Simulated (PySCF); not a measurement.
**Where the electron goes**

Compound: SbMe2Et, C₄H₁₁Sb.
Z-matrix (Å and degrees, PBE0-D3(BJ)/def2-SVP geometry), rows numbered from 1:
```
Sb
C   1  2.1729
H   2  1.0994  1  109.91
H   2  1.0994  1  109.81  3  -119.22
H   2  1.0999  1  110.01  3   120.44
C   1  2.1704  2   94.38  3  -168.09
H   6  1.0996  1  109.72  2   167.44
H   6  1.1000  1  110.33  2    47.12
H   6  1.0996  1  109.89  2   -73.34
C   1  2.1849  2   94.21  3   -73.75
C  10  1.5195  1  113.45  2    78.73
H  10  1.1023  1  106.75  2   -44.46
H  10  1.1022  1  106.54  2  -158.62
H  11  1.1028 10  111.67  1   179.31
H  11  1.1021 10  111.81  1   -60.89
H  11  1.1019 10  111.81  1    59.28
```

Method used: PySCF, TDDFT wB97X-D/def2-SVPD, vertical, gas phase, core orbitals frozen in the response, def2 core potentials past Kr. Spin–orbit coupling is left out.

Kohn–Sham orbitals with the atoms that hold most of them (Löwdin shares over 4%, at most four atoms; ? is withheld):

| orbital | ε (eV) | atoms |
| --- | --- | --- |
| LUMO+2 | 2.32 | Sb1 30%, C6 10%, C2 9%, C11 9% |
| LUMO+1 | 1.85 | Sb1 48%, C2 15%, C10 10% |
| LUMO | 1.77 | Sb1 42%, C6 15%, C11 7%, C10 6% |
| HOMO | ? | ? |
| HOMO-1 | -9.56 | ? |
| HOMO-2 | -10.01 | C6 27%, C2 26%, Sb1 24%, H3 5% |
| HOMO-3 | -11.66 | C11 27%, C10 25%, H16 12%, H12 11% |

(1) Give the leading atoms of the HOMO.

(2) Which atoms hold the HOMO-1, and with what shares?

(3) What is the HOMO energy, and the HOMO–LUMO gap?

Results:

(1) Sb1 (bonded to 3 C) 60%; C10 (bonded to C, Sb and 2 H) 12%; C2 (bonded to Sb and 3 H) 9%; C6 (bonded to Sb and 3 H) 9%. By element: antimony 60%, carbon 31% or more.

(2) C10 (bonded to C, Sb and 2 H) 27%; Sb1 (bonded to 3 C) 23%; C2 (bonded to Sb and 3 H) 11%; C6 (bonded to Sb and 3 H) 10%. By element: carbon 48% or more, antimony 23%.

(3) ε(HOMO) = -8.08 eV; the gap is 9.85 eV (0.3621 hartree).

Problem. How does S1 compare with the orbital gap of 9.85 eV?

Solution. S1 is at 5.68 eV (f = 0.138), 4.17 eV below the gap, made of HOMO→LUMO (85%), HOMO→LUMO+1 (9%). 

Problem. Give energy, strength and leading configuration of S1 and S2, and follow the Löwdin shares of the leading atoms from the occupied to the empty orbital.

Solution. 
- S1 (5.68 eV, f 0.138), HOMO→LUMO (85%): Sb1 60% → 42%, C10 12% → 6%, C6 9% → 15%
- S2 (5.75 eV, f 0.174), HOMO→LUMO+1 (85%): Sb1 60% → 48%, C10 12% → 10%, C2 9% → 15%

Löwdin shares depend on the basis, the more so with diffuse functions.

One conformer stands for the species.

The TDDFT wB97X-D/def2-SVPD run behind this (16 atoms in its input) needed 69 s on one thread of Arm Neoverse V1, with a peak memory of 1.1 GiB. The host was shared with other jobs.
